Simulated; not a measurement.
Species: Cm I. Configuration: [Hg] 5f8 6p5 6d1 7s2 (not the ground configuration). All-electron calculation, Dirac Kohn-Sham, PBEsol, spin-unpolarised, spherical densities, point nucleus; open shells are shared between the two j in proportion to 2j + 1. Program: a radial shooting solver on a logarithmic mesh with Libxc functionals.

Normalised radial functions P(r) = r R(r) (large component), r in bohr:

r           6d3/2    6d5/2
0.001168   0.0000   0.0000
0.001888   0.0001   0.0000
0.003051   0.0003   0.0001
0.004931   0.0008   0.0004
0.007905   0.0023   0.0013
0.01278    0.0070   0.0047
0.02065    0.0200   0.0149
0.03337    0.0503   0.0406
0.05392    0.0993   0.0859
0.08714    0.1192   0.1118
0.1408     0.0065   0.0197
0.2276    -0.1641  -0.1456
0.3678    -0.0224  -0.0411
0.5944     0.2603   0.2344
0.9606     0.0030   0.0383
1.54      -0.4821  -0.4199
2.489     -0.5979  -0.5760
4.022     -0.3971  -0.4215
6.5       -0.1497  -0.1811
10.5      -0.0268  -0.0396

6d3/2: eigenvalue -2.391 eV, 3 radial nodes at r = 0.143, 0.380, 0.963 bohr, <r> = 3.06 bohr, 90 % of the charge inside 4.91 bohr. 6d5/2: eigenvalue -1.834 eV, 3 radial nodes at r = 0.149, 0.392, 0.999 bohr, <r> = 3.33 bohr, 90 % of the charge inside 5.39 bohr.

The calculation behind this took 0.25 s (wall time) on one thread (processor not recorded).
